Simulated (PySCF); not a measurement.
# Field gradients at the hydrogen positions

Species: CH₁₂OSi₄.
Z-matrix (Å and degrees, GFN2-xTB geometry), rows numbered from 1:
```
C 
Si  1  1.9229
Si  2  2.3465  1  106.56
Si  2  2.3455  1  106.53  3   119.39
Si  2  2.3219  1  106.72  3  -120.06
O   5  1.6349  2   96.72  1   179.14
H   1  1.0860  2  110.85  3   -63.49
H   1  1.0866  2  111.78  3   176.71
H   1  1.0866  2  111.85  3    56.30
H   3  1.4686  2  113.20  1    55.01
H   3  1.4693  2  113.77  1   -65.07
H   3  1.4654  2  111.88  1   174.73
H   4  1.4686  2  114.21  1    63.22
H   4  1.4656  2  111.94  1  -176.43
H   4  1.4684  2  112.76  1   -56.96
H   5  1.4724  2  118.90  1    63.56
H   5  1.4723  2  119.20  1   -65.03
H   6  0.9530  5  121.79  2  -179.47
```

Level: PBE0/pcSseg-1 (PySCF, non-relativistic); Q(2H) = 0.00286 b; rigid geometry, the same for H and D, with no vibrational averaging.

Problem. Rank these positions by the coupling χzz of a deuteron there, largest first.
A. H17 (Si–H hydrogen)
B. H11 (Si–H hydrogen)
C. H18 (hydroxyl hydrogen)
D. H7 (methyl hydrogen)

Solution. C (347 kHz), D (218 kHz), B (108 kHz), A (104 kHz).

Problem. What are Vzz, η and χzz (234.96 MHz × Q × Vzz) at all hydrogens?

Solution. 
| atom | bonded to | bond length (Å) | Vzz (au) | η | χzz (kHz) |
| --- | --- | --- | --- | --- | --- |
| H7 | C1 | 1.086 | 0.3248 | 0.01 | 218 |
| H8 | C1 | 1.087 | 0.3240 | 0.01 | 218 |
| H9 | C1 | 1.087 | 0.3240 | 0.01 | 218 |
| H10 | Si3 | 1.469 | 0.1619 | 0.00 | 109 |
| H11 | Si3 | 1.469 | 0.1614 | 0.00 | 108 |
| H12 | Si3 | 1.465 | 0.1638 | 0.01 | 110 |
| H13 | Si4 | 1.469 | 0.1620 | 0.00 | 109 |
| H14 | Si4 | 1.466 | 0.1637 | 0.01 | 110 |
| H15 | Si4 | 1.468 | 0.1620 | 0.00 | 109 |
| H16 | Si5 | 1.472 | 0.1545 | 0.04 | 104 |
| H17 | Si5 | 1.472 | 0.1545 | 0.04 | 104 |
| H18 | O6 | 0.953 | 0.5162 | 0.06 | 347 |

Problem. Average by the element that carries the hydrogen.

Solution. on C: 218 kHz over 3 positions, mean bond length 1.086 Å; on Si: 108 kHz over 8 positions, mean bond length 1.469 Å; on O: 347 kHz over 1 position, mean bond length 0.953 Å.

Problem. Give the 2H NMR doublet splittings at H17 for a magnetic field along the z, y and x axes of the gradient: 3χ/2, 3χ(1 + η)/4, 3χ(1 − η)/4.

Solution. With |χ| = 103.8 kHz and η = 0.040: 156, 81 and 75 kHz, to first order and without motion.

One conformer (not necessarily the lowest) at the GFN2-xTB geometry, without solvent, vibrations or thermal averaging. GFN2-xTB bond lengths can be off by several hundredths of an ångström, more for odd bonds, and the gradients follow them. With so small a basis the couplings can be 20 % off.

Cost: the PBE0/pcSseg-1 NMR shielding run behind this (18 atoms in its input) took 32 s on one thread of Arm Neoverse V1, with a peak memory of 0.88 GiB. The host was shared with other jobs.
